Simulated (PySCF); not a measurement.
A calculated (r2SCAN, PySCF 2.14, aug-cc-pVTZ-DK3, scalar relativity by spin-free X2C-1e) atom or ion has these occupied shells.

| shell | electrons | orbital energy (eV) | rms radius, mean of both spins (bohr) |
| --- | --- | --- | --- |
| 1s | 2 | -98227.1 | 0.0169 |
| 2s | 2 | -17915.6 | 0.0683 |
| 2p | 6 | -15289.8 | 0.0635 |
| 3s | 2 | -4407.6 | 0.174 |
| 3p | 6 | -3657.7 | 0.178 |
| 3d | 10 | -2894.1 | 0.163 |
| 4s | 2 | -1058.4 | 0.379 |
| 4p | 6 | -810.09 | 0.405 |
| 4d | 10 | -523.88 | 0.428 |
| 4f | 14 | -218.08 | 0.442 |
| 5s | 2 | -204.03 | 0.818 |
| 5p | 6 | -131.19 | 0.923 |
| 5d | 10 | -47.114 | 1.15 |
| 6s | 2 | -22.330 | 2.00 |
| 6p | 6 | -8.074 | 2.63 |

Name the element and its charge.

Rn (radon, neutral), in [Rn], closed-shell 1S.
